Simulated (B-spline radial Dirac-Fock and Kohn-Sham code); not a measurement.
# Core-level shifts of thorium with charge state

Method: Dirac-Fock energy differences between relaxed states, corrected for Breit and QED terms. Computed with a radial atomic solver. Each ion is free and in its tabulated ground configuration. Electron correlation is not included.

Reference: Th⁶⁰⁺, [Ar] 3d10 4s2, with 1s 113363.9 eV, 2s 24113.3 eV, 2p1/2 23344.7 eV, 3s 8616.4 eV, 3p1/2 8277.4 eV, Kα1 (K-L3) 93430.1 eV, Kβ1 (K-M3) 105912.6 eV. Shifts from it, in eV (a dash: the subshell is empty, belongs to an open shell averaged over j, or its hole state is left out as unreliable):

```csv
ion,configuration,1s,2s,2p1/2,3s,3p1/2,Kα1,Kβ1
Th⁶¹⁺,[Ar] 3d10 4s1,?,?,?,?,?,?,?
Th⁶²⁺,[Ar] 3d10,+247.6,+220.2,+227.9,+191.8,+199.2,+23.77,+52.49
Th⁶³⁺,[Ar] 3d9,+461.6,+426.7,+437.3,+347.9,+358.5,+31.50,+115.22
Th⁶⁴⁺,[Ar] 3d8,+678.1,+635.4,+649.0,+505.3,+519.0,+39.57,+179.14
Th⁶⁵⁺,[Ar] 3d7,+897.0,+846.2,+863.0,+664.0,+681.0,+47.96,+244.26
Th⁶⁶⁺,[Ar] 3d6,+1118.4,+1059.2,+1079.2,+823.8,+844.3,+56.69,+310.58
Th⁶⁷⁺,[Ar] 3d5,+1342.3,+1274.3,+1297.7,+984.9,+1008.9,+65.77,+378.10
Th⁶⁸⁺,[Ar] 3d4,+1568.7,+1491.5,+1518.4,+1147.3,+1174.9,+75.19,+446.83
Th⁶⁹⁺,[Ar] 3d3,+1797.6,+1710.8,+1741.4,+1310.9,+1342.3,+84.97,+516.76
```

Q: Give the missing shifts for Th⁶¹⁺.

A: 1s +120.8, 2s +108.0, 2p1/2 +113.5, 3s –, 3p1/2 +99.3, Kα1 +9.32, Kβ1 +23.57 (eV).

Over this range K (1s) moves by +1797.6 eV and Kα1 by +85.0 eV: a line is a difference of two levels that shift in the same direction.
